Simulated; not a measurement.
Reactions of AlH5SSn, SMILES `[AlH2][S][SnH3]`.

Program: an electronic-structure code. Geometries: PBE0-D4/def2-TZVP. ΔE: electronic, gas phase. CCSD(T)/CBS adds triple-zeta CCSD(T) − MP2 to the extrapolated MP2 energy (def2 sets, frozen cores). This one scheme is used for every species. def2 core potentials past Kr. For Br, Ge, Sn outer-core shells are correlated without core-valence functions, which leaves a few kJ/mol of doubt a bond. Scalar relativity is left out up to krypton. Each species was taken in one conformer, which may not be the lowest.

| reaction | CCSD(T)/CBS(def2) (eV) |
| --- | --- |
| `[AlH2][S][SnH3]` + `C=C[SiH3]` → `C=C[SiH2][AlH2]` + `[SH][SnH3]` | 1.39 |
| `[AlH2][S][SnH3]` + HBr → `[AlH2][Br]` + `[SH][SnH3]` | -0.38 |
| `[AlH2][S][SnH3]` + `OC(F)(F)F` → `FC(F)(F)[O][SnH3]` + `[AlH2][SH]` | 0.29 |
| `[AlH2][S][SnH3]` + `C[SiH2]N` → `C[SiH2][NH][SnH3]` + `[AlH2][SH]` | ? |
| `[AlH2][S][SnH3]` + `N[SiH3]` → `[SiH3][NH][SnH3]` + `[AlH2][SH]` | ? |
| `[AlH2][S][SnH3]` + `CC1C[SiH2]1` → `[AlH2][CH]1C[SiH2]1` + `C[S][SnH3]` | 1.24 |
| `[AlH2][S][SnH3]` + `N=C(N)O` → `N/C(O)=[N]\[AlH2]` + `[SH][SnH3]` | 0.24 |
| `[AlH2][S][SnH3]` + `NCN` → `NC[NH][AlH2]` + `[SH][SnH3]` | 0.34 |
| `[AlH2][S][SnH3]` + `CC1=CO1` → `[SnH3][C]1=CO1` + `C[S][AlH2]` | 1.03 |
| `[AlH2][S][SnH3]` + `C[CH2][GeH2][CH3]` → `[CH3][GeH2][CH2][AlH2]` + `C[S][SnH3]` | ? |

**Question.** Fill in the missing values. (Estimate.)

**Answer.** The calculation gave: `[AlH2][S][SnH3]` + `C[SiH2]N` → `C[SiH2][NH][SnH3]` + `[AlH2][SH]`: +0.64 eV; `[AlH2][S][SnH3]` + `N[SiH3]` → `[SiH3][NH][SnH3]` + `[AlH2][SH]`: +0.66 eV; `[AlH2][S][SnH3]` + `C[CH2][GeH2][CH3]` → `[CH3][GeH2][CH2][AlH2]` + `C[S][SnH3]`: +1.36 eV.

Largest T1 diagnostic: 0.029, for `CC1=CO1`, so its coupled-cluster energy is less sure.

Wall-clock times of runs on species here (2 to 14 atoms): PBE0-D4/def2-TZVP relaxation (25 runs), 2.5 s to 3.3 min each; PBE0-D4/def2-TZVP vibrational analysis (22 runs), 3.5 s to 3.8 min each. They ran on 2 to 4 threads of various AMD EPYC and Arm Neoverse processors (where recorded). Some hosts were shared, so the times are rough. The program was a development build.
